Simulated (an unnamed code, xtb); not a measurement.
One start relaxed at several levels (xtb for GFN2-xTB, else the unnamed code in def2-SVP; the unnamed code runs restricted): Si(Ph)(OMe)3 (intended: SMILES CO[Si](OC)(OC)c1ccccc1), torsions set: C1-O2-Si3-C8 = 90 deg, O2-Si3-C8-C9 = 60 deg.

```xyz
27

C     -1.2325     2.0809     2.0074
O     -1.5953     0.9371     1.2909
Si    -0.8458     0.3641    -0.0341
O     -1.8278    -0.4617    -1.0524
C     -3.0185     0.0275    -1.6160
O     -0.3309     1.7930    -0.6160
C      0.4460     1.9782    -1.7628
C      0.5434    -0.8598     0.3339
C      0.3709    -2.0662     1.0070
C      1.4406    -2.9131     1.2399
C      2.7086    -2.5700     0.8027
C      2.9001    -1.3746     0.1304
C      1.8272    -0.5328    -0.0986
H     -1.3555     2.9769     1.3939
H     -1.8834     2.1460     2.8789
H     -0.1906     2.0292     2.3340
H     -3.7296     0.3110    -0.8368
H     -3.4461    -0.7659    -2.2300
H     -2.8223     0.9050    -2.2362
H     -0.0257     1.5237    -2.6379
H      0.5502     3.0517    -1.9223
H      1.4354     1.5318    -1.6354
H     -0.6167    -2.3362     1.3485
H      1.2865    -3.8454     1.7649
H      3.5449    -3.2304     0.9839
H      3.8870    -1.0996    -0.2147
H      1.9797     0.4000    -0.6227
```
Charge 0, spin multiplicity 1.

PBE started from a stationary point reached with GFN2-xTB; PBE0 started from a stationary point reached with GFN2-xTB. Bonds are judged by distance (1.2 times the sum of covalent radii, 1.32 for bridging hydrogen, 1.5 where pieces are held stiffly; atoms across a flat four-ring of two O, N, S or halogen bridges, and doubly bridged s-block atoms, are not joined).

| level | first stationary point | lowering from it (kcal/mol) | final structure | point group | C–C bonds (Å) | C–O bonds (Å) | C–Si bonds (Å) | lowest mode (cm⁻¹) | rough cost (core-s, shared machine) |
|---|---|---|---|---|---|---|---|---|---|
| GFN2-xTB | minimum | 0.0 | same bonds | C1 | 1.383 to 1.393 | 1.402 to 1.404 | 1.888 | 27 | - |
| PBE | minimum | 0.0 | same bonds | C1 | 1.403 to 1.415 | 1.414 to 1.418 | 1.870 | 34 | 1000 (from a pre-relaxed start) |
| PBE0 | minimum | 0.0 | same bonds | C1 | 1.394 to 1.405 | 1.400 to 1.404 | 1.860 | 34 | 3000 (from a pre-relaxed start) |
